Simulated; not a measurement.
Q: Isoelectronic series with 11 electrons, each ion in its NIST ground configuration. Method: Dirac Kohn-Sham, PBE, spin-unpolarised, spherical densities, finite nucleus; Fermi nuclear charge, rms radius of each element as measured or else 0.836 A^(1/3) + 0.57 fm; computed with a radial shooting solver on a logarithmic mesh with Libxc functionals. Total energies (hartree) and mean radii <r> (bohr) (* marks an orbital that is empty in some or all of the ions):

ion,configuration,E (hartree),3p1/2*,3s1/2,2p3/2,2p1/2,2s1/2
La46+,[Ne] 3s1,-6396.6711,0.2379,0.2519,0.09389,0.08811,0.1051
Nd49+,[Ne] 3s1,-7150.7959,0.2231,0.2366,0.08868,0.08258,0.09872
Eu52+,[Ne] 3s1,-7953.3076,0.2097,0.2228,0.08399,0.07758,0.09298
Dy55+,[Ne] 3s1,-8805.8231,0.1977,0.2103,0.07974,0.07302,0.08775
Tm58+,[Ne] 3s1,-9710.1249,0.1867,0.1989,0.07589,0.06884,0.08295
Hf61+,[Ne] 3s1,-10668.0704,0.1767,0.1885,0.07237,0.06498,0.07853
Re64+,[Ne] 3s1,-11681.9636,0.1675,0.1789,0.06915,0.06142,0.07444
Pt67+,[Ne] 3s1,-12754.1747,0.1590,0.1700,0.06618,0.05810,0.07064
Po73+,[Ne] 3s1,-15084.9519,0.1437,0.1541,0.06089,0.05208,0.06376
Fr76+,[Ne] 3s1,-16349.9745,0.1368,0.1469,0.05853,0.04934,0.06064
Th79+,[Ne] 3s1,-17686.7434,0.1303,0.1402,0.05632,0.04675,0.05768
Np82+,[Ne] 3s1,-19100.3395,0.1242,0.1338,0.05426,0.04428,0.05488
Cm85+,[Ne] 3s1,-20595.0312,0.1184,0.1278,0.05233,0.04193,0.05223
Es88+,[Ne] 3s1,-22177.5632,0.1129,0.1221,0.05052,0.03968,0.04969
No91+,[Ne] 3s1,-23854.6690,0.1077,0.1166,0.04881,0.03752,0.04726
Db94+,[Ne] 3s1,-25634.4498,0.1027,0.1114,0.04720,0.03544,0.04494
Hs97+,[Ne] 3s1,-27527.6905,0.09786,0.1065,0.04568,0.03342,0.04269

Estimate the row of Tl70+ ([Ne] 3s1).

A: E (hartree) -13887.4948; 3p1/2* 0.1511; 3s1/2 0.1618; 2p3/2 0.06343; 2p1/2 0.05500; 2s1/2 0.06709.

Time and hardware: 18 timed runs behind this took 0.04 s of wall time each, on one thread (processor not recorded).
